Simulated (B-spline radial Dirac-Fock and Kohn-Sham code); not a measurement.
Method: multi-electron Dirac-Fock with separately optimised hole states, Breit and Lamb-shift corrections added in first order. Computed with an atomic code on a B-spline grid. Electron correlation is not included.

Q: An atom or ion in its tabulated ground configuration has these computed binding energies (the last is its least bound level). Which is it?

```
level  binding energy (eV)
    K               6156.1
   L1                866.2
   L2                751.7
   M1                220.7
 M2,3                184.8
```

A: Cr⁷⁺: Z = 24 with 17 electrons, [Ne] 3s2 3p5. The hydrogen-like estimate √(E/Ry) = 21.3 for the K level lies 2.7 below Z; the outermost level, at 184.8 eV, fixes the charge.

Q: An atom or ion in its tabulated ground configuration has these computed binding energies (the last is its least bound level). Which is it?

```
level  binding energy (eV)
   L1               5150.6
   L3               4547.4
   M3               1021.0
   M5                771.9
   N1                360.8
   N2                309.5
 N4,5                217.9
```

A: Te¹⁰⁺: Z = 52 with 42 electrons, [Kr] 4d6.

Q: An atom or ion in its tabulated ground configuration has these computed binding energies (the last is its least bound level). Which is it?

```tsv
level	binding energy (eV)
2p3/2	22080.2
3d5/2	5680.4
4d3/2	2200.4
4f5/2	1724.2
4f7/2	1705.1
5s	1472.5
5p	1305.4
```

A: Fm³⁶⁺: Z = 100 with 64 electrons, [Kr] 4d10 4f14 5s2 5p2.

Q: Identify the element and charge state from the binding energies below (tabulated ground configuration; the least bound level is included).

```
level  binding energy (eV)
    K             142840.6
   L1              31159.8
   L2              30249.5
   L3              24743.9
   M5               8506.6
   N1               5431.8
 N2,3               4949.8
```

A: Es⁶⁷⁺: Z = 99 with 32 electrons, [Ar] 3d10 4s2 4p2. The hydrogen-like estimate √(E/Ry) = 102.5 for the K level lies 3.5 above Z (screening lowers it, relativity raises it); the outermost level, at 4949.8 eV, fixes the charge.

Q: An atom or ion in its tabulated ground configuration has these computed binding energies (the last is its least bound level). Which is it?

| level | binding energy (eV) |
| --- | --- |
| 2p1/2 | 3334.8 |
| 2p3/2 | 3264.6 |
| 3s | 1386.4 |

A: Sr²⁷⁺: Z = 38 with 11 electrons, [Ne] 3s1.
